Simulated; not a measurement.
Species: No68+. Configuration: [Ar] 3d10 4s2 4p4 (the NIST ground configuration). Calculated with a radial shooting solver on a logarithmic mesh with Libxc functionals: non-relativistic Kohn-Sham, PBE, spin-polarised, spherical densities, point nucleus; open shells are filled with parallel spins first (spin-orbit coupling, left out, can overturn this in heavy ions); relativity is left out, which matters for an element this heavy.

Normalised radial functions P(r) = r R(r), r in bohr:

r,3d up,4s down,4p up
0.0005558,0.0000,0.1084,0.0019
0.0007065,0.0000,0.1356,0.0031
0.000891,0.0000,0.1678,0.0049
0.001133,0.0001,0.2079,0.0078
0.00144,0.0002,0.2558,0.0124
0.001816,0.0004,0.3099,0.0193
0.002309,0.0008,0.3733,0.0304
0.002935,0.0016,0.4427,0.0475
0.003731,0.0031,0.5139,0.0737
0.004705,0.0061,0.5776,0.1114
0.005981,0.0120,0.6266,0.1684
0.007604,0.0234,0.6413,0.2497
0.009589,0.0438,0.6017,0.3571
0.01219,0.0826,0.4802,0.5010
0.0155,0.1522,0.2559,0.6736
0.0197,0.2726,-0.0742,0.8548
0.02484,0.4627,-0.4605,0.9957
0.03158,0.7656,-0.8370,1.0328
0.04015,1.1984,-1.0324,0.8635
0.05063,1.7311,-0.8773,0.4302
0.06437,2.3289,-0.2691,-0.2783
0.08183,2.8201,0.6427,-1.0442
0.104,2.9979,1.3732,-1.4536
0.1312,2.7280,1.3155,-1.1026
0.1668,2.0315,0.2181,0.0926
0.212,1.1784,-1.3559,1.5384
0.2674,0.5173,-2.2652,2.2745
0.3399,0.1495,-1.9861,1.9213
0.4321,0.0261,-1.0286,0.9873
0.5493,0.0024,-0.3048,0.2958
0.6927,0.0001,-0.0503,0.0501
0.8806,0.0000,-0.0035,0.0037

3d up: eigenvalue -8965.1 eV, 0 radial nodes, <r> = 0.121 bohr, 90 % of the charge inside 0.185 bohr. 4s down: eigenvalue -4983.1 eV, 3 radial nodes at r = 0.0188, 0.0694, 0.173 bohr, <r> = 0.284 bohr, 90 % of the charge inside 0.399 bohr. 4p up: eigenvalue -4859.7 eV, 2 radial nodes at r = 0.0590, 0.164 bohr, <r> = 0.278 bohr, 90 % of the charge inside 0.395 bohr.

The run behind this took 0.12 s (wall time) on one thread (processor not recorded).
